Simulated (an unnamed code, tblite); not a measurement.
Removing and adding an electron: BeMe(CCH) (C3H4Be). Total charge 0; singlet. Geometry: PBE0-D4/def2-TZVP. The unnamed code, gas phase; energy differences of separate SCF runs; the oxidised species was run as a doublet alone; the reduced species was run as a doublet alone.

Cartesian coordinates in Å:
```
Be 0.0608 -0.0091 -0.0093
C 1.6951 -0.2644 -0.2596
H 2.2987 0.0928 0.5817
H 2.0581 0.2531 -1.1541
H 1.9279 -1.3267 -0.3900
C -1.5440 0.2410 0.2365
C -2.7273 0.4255 0.4176
H -3.7694 0.5879 0.5773
```

The xTB rows come from tblite. Correlated methods freeze 3 core orbitals. HOMO above LUMO, or a gap near zero within one spin, warns that the state may not be the lowest or that an electron is smeared out.

```
               level  −HOMO (eV)  vertical IE (eV)  −LUMO (eV)  vertical EA (eV)  HOMO–LUMO gap (eV)  IE − EA (eV)                                                                   remarks
            GFN1-xTB       11.43             14.86        6.74              3.44                4.69         11.42                                                                         –
            GFN2-xTB       10.01             13.74        5.66              1.76                4.35         11.99                                                                         –
       HF/def2-TZVPP           –              9.27           –                 –                   –             –                                                                         –
    PBE-D4/def2-TZVP        7.03             10.22        1.58                 –                5.46             –                                gap within one spin near zero (+1 doublet)
   PBE-D4/def2-TZVPD        7.06                 –        1.61             -0.64                5.44             –  HOMO above zero (-1 doublet), gap within one spin near zero (-1 doublet)
 r2SCAN-D4/def2-TZVP        7.25             10.28        1.26                 –                5.99             –                                gap within one spin near zero (+1 doublet)
r2SCAN-D4/def2-TZVPD        7.26                 –        1.28             -0.73                5.98             –                                              HOMO above zero (-1 doublet)
   PBE0-D4/def2-TZVP        8.21             10.52        0.69                 –                7.52             –                                                                         –
  PBE0-D4/def2-TZVPD        8.23                 –        0.74             -0.76                7.49             –                                              HOMO above zero (-1 doublet)
      MP2/def2-TZVPP           –             11.09           –                 –                   –             –                                                                         –
     CCSD/def2-TZVPP           –             10.71           –                 –                   –             –                                                                         –
  CCSD(T)/def2-TZVPP           –             10.87           –                 –                   –             –                                                                         –
```

   A HOMO above zero means that the electron is unbound at that level or that self-interaction error raises the level; the energy of removing that electron tells which. Raw xTB energy differences between charge states are shifted by several eV; the methods need an empirical correction for them. A negative affinity means that the extra electron isn't bound; its size then hangs on the basis.

Run times (inputs of 8 atoms; wall time) on Arm Neoverse V1, for example: PBE-D4/def2-TZVP single point in the unnamed code (2 runs), 0.7 to 2.9 s each on 4 threads; PBE-D4/def2-TZVPD single point in the unnamed code (2 runs), 1.1 to 12 s each on 4 threads; r2SCAN-D4/def2-TZVP single point in the unnamed code (2 runs), 1.8 to 15 s each on 4 threads; r2SCAN-D4/def2-TZVPD single point in the unnamed code (2 runs), 2.2 to 21 s each on 4 threads; CCSD(T)/def2-TZVPP single point in the unnamed code (2 runs), 15 to 73 s each on 4 threads. Each time covers all that its run computed. The hosts were shared, and the unnamed code was a development build.
